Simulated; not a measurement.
Mulliken charges of C2H6SSi (`C=C([SiH3])S`) from ωB97M-V/def2-TZVPP (PBE0-D4/def2-TZVP geometry).

```json
{"atom": "C1", "x (Å)": "-0.648", "y (Å)": "1.261", "z (Å)": "0.088", "charge (e)": "-0.214"}
{"atom": "C2", "x (Å)": "0.137", "y (Å)": "0.249", "z (Å)": "-0.283", "charge (e)": "-0.110"}
{"atom": "Si3", "x (Å)": "0.080", "y (Å)": "-1.378", "z (Å)": "0.647", "charge (e)": "0.187"}
{"atom": "S4", "x (Å)": "1.268", "y (Å)": "0.296", "z (Å)": "-1.620", "charge (e)": "-0.098"}
{"atom": "H5", "x (Å)": "-1.325", "y (Å)": "1.156", "z (Å)": "0.928", "charge (e)": "0.097"}
{"atom": "H6", "x (Å)": "-0.648", "y (Å)": "2.221", "z (Å)": "-0.423", "charge (e)": "0.094"}
{"atom": "H7", "x (Å)": "1.417", "y (Å)": "-1.695", "z (Å)": "1.214", "charge (e)": "-0.016"}
{"atom": "H8", "x (Å)": "-0.314", "y (Å)": "-2.481", "z (Å)": "-0.267", "charge (e)": "-0.016"}
{"atom": "H9", "x (Å)": "-0.916", "y (Å)": "-1.239", "z (Å)": "1.738", "charge (e)": "-0.025"}
{"atom": "H10", "x (Å)": "1.032", "y (Å)": "1.560", "z (Å)": "-2.019", "charge (e)": "0.099"}
```

By hand: the dipole of these point charges (1 e Å = 4.8032 D).

Σ q r = (-0.068, -0.011, 0.084) e Å, of length 0.109 e Å = 0.52 D.

How does the dipole of the full density compare? (An estimate is asked.)

Computed: (-0.127, 0.201, 0.040) e Å, 1.16 D; the point charges give 0.45 times that, at 68° from its direction.

Point charges leave out the atoms' own dipoles, such as those of lone pairs, and Mulliken's split depends on the basis, so the two needn't agree.

Wall times of runs on this molecule (10 atoms): PBE0-D4/def2-TZVPP single point, 4.2 s; B97M-V/def2-TZVPP single point, 14 s; wB97M-V/def2-TZVPP single point, 17 s; PBE0-D4/def2-TZVP relaxation, 29 s; PBE0-D4/def2-TZVP vibrational analysis, 2.9 min. They ran on 2 threads of Arm Neoverse V2. The hosts were shared with other jobs. The program was a development build.
